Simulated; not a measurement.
Problem. Cf LXVIII, configuration [Ar] 3d10 4s2 4p1. Calculated with a radial shooting solver on a logarithmic mesh with Libxc functionals: non-relativistic Kohn-Sham, LB94 model potential, spin-polarised, spherical densities, point nucleus; open shells are filled with parallel spins first (spin-orbit coupling, left out, can overturn this in heavy ions); relativity is left out, which matters for an element this heavy. Some entries of the table are withheld. Estimate them.

| orbital | occ. | eigenvalue (eV) | <r> (bohr) |
|---|---|---|---|
| 1s up | 1 | -119110.6 | 0.01541 |
| 1s down | 1 | -119110.5 | 0.01541 |
| 2s up | 1 | -24422.45 | 0.06418 |
| 2s down | 1 | -24421.70 | 0.06418 |
| 2p up | 3 | -23838.43 | 0.05405 |
| 2p down | 3 | -23837.04 | 0.05405 |
| 3s down | 1 | -9197.314 | 0.1558 |
| 3s up | 1 | -9197.048 | 0.1557 |
| 3p up | 3 | -8918.156 | (1) |
| 3p down | 3 | -8918.038 | (2) |
| 3d up | 5 | (3) | 0.1268 |
| 3d down | 5 | (4) | 0.1268 |
| 4s up | 1 | -4758.635 | 0.2950 |
| 4s down | 1 | -4755.784 | 0.2946 |
| 4p up | 1 | -4632.963 | 0.2890 |
| 4p down | 0 | -4630.652 | 0.2886 |

Solution. 
(1) 3p up <r> (bohr): 0.1471
(2) 3p down <r> (bohr): 0.1472
(3) 3d up eigenvalue (eV): -8409.614
(4) 3d down eigenvalue (eV): -8409.274

Cost: the calculation behind this took 0.16 s of wall time on one thread (processor not recorded).
